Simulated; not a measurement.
`CSB[SiH3]` + `[CH3][GeH]([SH])[Cl]` → `[CH3][GeH]([SiH3])[SH]` + `CSBCl`  (redistribution)

Computed with an electronic-structure code on PBE0-D4/def2-TZVP structures; ΔE is electronic, products minus reactants. CBS: MP2 limit from def2 TZ/QZ plus the TZ coupled-cluster correction, frozen cores. Functionals use def2-TZVPP. For Ge outer-core shells are correlated without core-valence functions, which leaves a few kJ/mol of doubt a bond. Scalar relativity is left out up to krypton. One conformer a species, not always the lowest.

```json
{"level": "PBE-D4", "ΔE (kcal/mol)": "-5.9"}
{"level": "r2SCAN-D4", "ΔE (kcal/mol)": "-5.2"}
{"level": "ωB97X-V", "ΔE (kcal/mol)": "-4.7"}
{"level": "ωB97M-V", "ΔE (kcal/mol)": "-5.2"}
{"level": "MP2/def2-TZVPP", "ΔE (kcal/mol)": "-5.9"}
{"level": "SCS-MP2/def2-QZVPP", "ΔE (kcal/mol)": "-5.1"}
{"level": "HF/CBS(def2)", "ΔE (kcal/mol)": "-2.8"}
{"level": "MP2/CBS(def2)", "ΔE (kcal/mol)": "-6.0"}
```

Problem. What does CCSD(T)/CBS give? (Estimate.)

Solution. The calculation gave: -5.3 kcal/mol. The listed levels differ from it by -0.6, 0.1, 0.6, 0.1, -0.6, 0.2, 2.5, -0.7 kcal/mol.

Largest T1 diagnostic among the species: 0.015.

In def2-TZVPP, CCSD(T) changes the Hartree–Fock value by −2.2 kcal/mol (the triples alone add −0.2 kcal/mol) and MP2 changes it by −2.9 kcal/mol.

CCSD(T)/CBS has its own doubt, a few kJ/mol and more with outer-core shells, so smaller differences from it don't rank the levels.

Wall-clock times of runs on species here (8 to 12 atoms): PBE-D4/def2-TZVPP single point (4 runs), 2.5 to 3.4 s each on 2 to 4 threads; CCSD(T)/def2-TZVPP single point (4 runs), 2.6 s to 8.9 min each on 2 to 4 threads, plus one NVIDIA H100 GPU for one of the runs. They ran on various AMD EPYC and Arm Neoverse processors (where recorded). Some hosts and some GPUs were shared, and the program was a development build.
